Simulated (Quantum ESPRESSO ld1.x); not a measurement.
Results of a calculation; reference values are marked as such.
Species: Hf I. Configuration: [Xe] 4f14 5d2 6s2.

Code: ld1.x of Quantum ESPRESSO 7.5. Model: Dirac Kohn-Sham, BLYP, spin-unpolarised, spherical densities, point nucleus; open shells fill j = l - 1/2 first.

Energy parts (eV):
part                    energy
total                  -410855
kinetic                 459706
electron-nucleus      -1023324
Hartree                 161216
exchange-correlation     -8453

Orbitals (lengths in bohr, moments of r in powers of bohr; r(90%) holds 90 % of the orbital's charge):
| orbital | occ. | eigenvalue (eV) | r(90%) | <r^2> | small-component weight |
|---|---|---|---|---|---|
| 1s1/2 | 2 | -65207.6 | 0.0345 | 0.0004949 | 7.34e-02 |
| 2s1/2 | 2 | -11144.1 | 0.125 | 0.007580 | 1.65e-02 |
| 2p1/2 | 2 | -10643.0 | 0.110 | 0.005431 | 1.66e-02 |
| 2p3/2 | 4 | -9450.70 | 0.120 | 0.006638 | 1.51e-02 |
| 3s1/2 | 2 | -2538.47 | 0.306 | 0.04967 | 5.41e-03 |
| 3p1/2 | 2 | -2316.47 | 0.298 | 0.04570 | 5.35e-03 |
| 3p3/2 | 4 | -2060.97 | 0.318 | 0.05237 | 4.92e-03 |
| 3d3/2 | 4 | -1685.43 | 0.290 | 0.04080 | 4.80e-03 |
| 3d5/2 | 6 | -1629.71 | 0.296 | 0.04263 | 4.68e-03 |
| 4s1/2 | 2 | -510.774 | 0.673 | 0.2477 | 1.77e-03 |
| 4p1/2 | 2 | -419.868 | 0.691 | 0.2566 | 1.68e-03 |
| 4p3/2 | 4 | -361.352 | 0.739 | 0.2933 | 1.51e-03 |
| 4d3/2 | 4 | -212.029 | 0.794 | 0.3244 | 1.32e-03 |
| 4d5/2 | 6 | -201.315 | 0.812 | 0.3386 | 1.27e-03 |
| 4f5/2 | 6 | -17.2098 | 1.14 | 0.5844 | 8.44e-04 |
| 4f7/2 | 8 | -15.4661 | 1.16 | 0.6100 | 8.23e-04 |
| 5s1/2 | 2 | -66.3790 | 1.64 | 1.454 | 3.71e-04 |
| 5p1/2 | 2 | -40.6841 | 1.86 | 1.830 | 2.97e-04 |
| 5p3/2 | 4 | -32.9184 | 2.03 | 2.170 | 2.52e-04 |
| 5d3/2 | 2 | -2.6861 | 4.11 | 7.676 | 8.56e-05 |
| 5d5/2 | 0 | -2.2484 | 4.38 | 8.657 | 7.73e-05 |
| 6s1/2 | 2 | -4.9032 | 5.17 | 13.76 | 3.92e-05 |

The highest occupied level is 5d3/2 at -2.686 eV. For comparison, the ionisation energy in NIST's Atomic Spectra Database is 6.825 eV (measured). In exact Kohn-Sham theory the highest level is minus the ionisation energy, but local and semilocal functionals leave it too shallow, through self-interaction and a potential that decays too fast; potentials with the right tail come closer. Summed over all electrons, <r^2> = 72.88 bohr^2, which gives a Langevin (diamagnetic) susceptibility term of -57.7 x 10^-6 cm^3/mol. The density falls to 0.001 e/bohr^3 at r = 4.98 bohr.

Beside tabulated values, note that spin-unpolarised runs miss the spin-polarisation part of the exchange energy of open shells.

The calculation behind this took 0.94 s (wall time) on one thread (processor not recorded).
